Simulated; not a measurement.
Reactions of CH5F2NSi (`N[SiH](F)CF`).

Gas-phase electronic energies from the program, PBE0-D4/def2-TZVP geometries. CCSD(T)/CBS is the MP2 limit (def2-TZVPP, def2-QZVPP) plus CCSD(T) − MP2 in def2-TZVPP, frozen cores. This one scheme is used for every species. Elements past krypton have def2 core potentials. For Ge, Sn outer-core shells are correlated without core-valence functions, which leaves a few kJ/mol of doubt a bond. Scalar relativity is left out up to krypton. Each species was taken in one conformer, which may not be the lowest.

```tsv
reaction	CCSD/CBS(def2) (kcal/mol)	CCSD(T)/CBS(def2) (kcal/mol)
`N[SiH](F)CF` + `O[CH](F)[GeH2][F]` → `FC[SiH](F)F` + `N[CH](O)[GeH2][F]`	-22.2	-22.2
`N[SiH](F)CF` + `CNC` → `CN(C)[SiH](N)F` + `CF`	-21.8	-22.0
`N[SiH](F)CF` + `C[S][Zn][F]` → `CS[SiH](N)F` + `F[CH2][Zn][F]`	7.6	7.0
`N[SiH](F)CF` + `[OH][SnH3]` → `FC[O][SnH3]` + `N[SiH2]F`	4.8	4.7
`N[SiH](F)CF` + `BCCCCl` → `FC[SiH](F)CCl` + `BCCN`	29.3	29.1
`N[SiH](F)CF` + `[AlH2][NH]CS` → `FC[SiH](F)S` + `NC[NH][AlH2]`	5.2	5.1
`N[SiH](F)CF` + `F[B](F)[AlH2]` → `FC[SiH](F)[AlH2]` + `NB(F)F`	-13.1	-12.9
`N[SiH](F)CF` + `N[SiH2][NH][GeH2][NH2]` → `[NH2][GeH2][NH][SiH](N)F` + `N[SiH2]CF`	-3.1	-3.2
`N[SiH](F)CF` + `N[SiH2]F` → `N[Si@H](F)C[Si@@H](N)F` + H–F	-33.8	-34.8
`N[SiH](F)CF` + `NC([SiH3])=S` → `N[Si](N)(F)CF` + `[SiH3]C=S`	-14.0	-13.1
```

Largest T1 diagnostic: 0.018, for `NC([SiH3])=S`.

Wall times of runs on species here (2 to 15 atoms): PBE0-D4/def2-TZVPP single point (30 runs), 0.15 to 37 s each on 2 to 4 threads, plus one NVIDIA H100 GPU for 4 of the runs; PBE0-D4/def2-TZVP vibrational analysis (22 runs), 1.2 s to 5.9 min each on 2 to 4 threads. They ran on various AMD EPYC, Arm Neoverse and Intel Xeon processors (where recorded). Some hosts and some GPUs were shared, and the program was a development build.
